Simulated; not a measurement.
Energy profile

The step: CH₆AlClN₂ ([CH3][NH][Al]([NH2])[Cl]) → AlNHCl ([NH][Al][Cl]) + CH₅N ([CH3][NH2]) (still joined by a long Al–N bond); bonds formed: N2–H5; bonds broken: N4–H5; bonds weakened to dative contacts: Al1–N2 (atoms numbered as in the saddle structure below).

```
atom    x (Å)    y (Å)    z (Å)
 Al1  -0.6101   1.1775   0.7387
  N2  -0.3858  -0.5172  -0.1337
  C3   0.8430  -1.2985  -0.0350
  N4  -0.4950   1.8263  -0.8243
  H5  -0.3814   0.3876  -0.9581
 Cl6  -0.8028   1.3299   2.8133
  H7  -1.1943  -1.1189  -0.2291
  H8   0.9226  -2.0204  -0.8515
  H9   1.6986  -0.6235  -0.1052
 H10   0.9111  -1.8375   0.9137
 H11  -0.5059   2.6948  -1.3288
```

Electronic energies by CCSD(T) at an estimated basis limit (MP2 extrapolated from triple and quadruple zeta, plus CCSD(T) − MP2 in triple zeta), on PBE0-D4/def2-TZVP structures; CH₆AlClN₂, closed shell; no counterpoise correction. Program: an electronic-structure code. Basis: def2-TZVPP and def2-QZVPP. Cores are frozen in the correlated methods. Extrapolation: Hartree–Fock as exp(−7.88 √X), correlation as X^−2.97.

Give the profile in kJ/mol, counted from the start structure. (Judge from chemistry; the value comes from the calculation.)

By the calculation:
```json
{"point": "start structure", "kJ/mol": "0.0"}
{"point": "saddle", "kJ/mol": "243.1"}
{"point": "end structure", "kJ/mol": "205.1"}
{"point": "separated: AlNHCl (linked as [NH][Al][Cl]; Al1, N4, Cl6, H11; singlet) + CH₅N (linked as [CH3][NH2]; N2, C3, H5, H7, H8, H9, H10; singlet)", "kJ/mol": "376.1"}
```

No T1 diagnostic of these runs exceeds 0.021. The restricted Hartree–Fock reference is unstable towards an unrestricted one at one or more of these structures.

For scale, one of the runs: CCSD(T)/def2-TZVPP, 261 basis functions, launched by `dft run in.yaml --threads 8 --pin off --events-out ev --progress --plain --max-ram 19148MiB`. Hardware: 8 CPU threads of an Intel Xeon Platinum 8259CL, shared host. Wall time 55 s; peak host memory 6.1 GiB.
